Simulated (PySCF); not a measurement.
## Polarisability and C₆ of At (astatine, neutral)

[Xe] 4f14 5d10 6s2 6p5, 2P determinant. Calculation: PySCF 2.14, in aug-cc-pVQZ-DK3 (10s9p7d4f2g, 118 functions); scalar relativity by spin-free X2C-1e. Coupled (time-dependent) response in atomic units; α is the mean over directions.

```csv
method,mean α (bohr³),"α xx, yy, zz",C₆ (like pair),S(−4)
UHF,38.17,"34.54, 39.99, 39.99",465.3,282.3
```

S(−4) is the Cauchy moment in α(ω) = α(0) + S(−4) ω² + …

Reference α: 42 ± 4 bohr³ (recommended; Schwerdtfeger and Nagle, table of static dipole polarizabilities (2023 update)). Published C₆: 351.0 (Gould and Bucko (2016)).

Spin-orbit coupling is absent.

α(iu) at UHF:

| u (hartree) | α(iu) (bohr³) |
| --- | --- |
| 0 | 38.17 |
| 0.0500 | 37.49 |
| 0.100 | 35.61 |
| 0.200 | 30.03 |
| 0.300 | 24.32 |
| 0.500 | 15.92 |
| 0.750 | 10.12 |
| 1.00 | 7.023 |
| 1.50 | 4.070 |
| 2.00 | 2.733 |
| 3.00 | 1.525 |
| 5.00 | 0.6831 |

The components differ because the open shell of this determinant is not spherical; for a pure term their mean is the scalar polarisability.

Spin-orbit coupling, absent here, splits the open shell strongly.
